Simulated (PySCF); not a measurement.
Input for PySCF:
```python
from pyscf import gto, scf

mol = gto.M(
    atom='''
Si   -0.00000000   -0.00000000   -1.11967259
S     0.00000000    0.00000000    0.97971351
''',
    basis='def2-svp',
    spin=2,
    verbose=4,
)

mf = scf.UHF(mol)
mf.kernel()
```

Problem. What does this run give for the nuclear repulsion energy, <S^2>?

Solution. 
The nuclear repulsion energy is 56.4621 Eh and the <S^2> is 2.032.

The nuclear repulsion energy depends only on the geometry. The <S^2> belongs to the triplet state on which the SCF converged, which isn't shown to be the lowest triplet. The ground state of SiS is a closed-shell singlet.
